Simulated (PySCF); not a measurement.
Level of theory: PBE-D3(BJ)/def2-TZVP // PBE-D3(BJ)/def2-SVP (PySCF 2.14.0). Isolated molecules, 0 K electronic values unless said otherwise. One relaxed conformer stands for a flexible species; it need not be the lowest. 

Reference species: [Ta(F)4(OH)] (neutral, multiplicity 1).

```
Property               Value
-------------------  -------
HOMO–LUMO gap        6.03 eV
coordination number        5
```

Changed species: [Ta(F)4(OCH3)] (Y = OCH3; the reference has Y = OH).

Task: Predict the effect on the HOMO–LUMO gap and coordination number.

Result: the HOMO–LUMO gap drops by 0.23 eV, to 5.80 eV; the coordination number hardly moves.
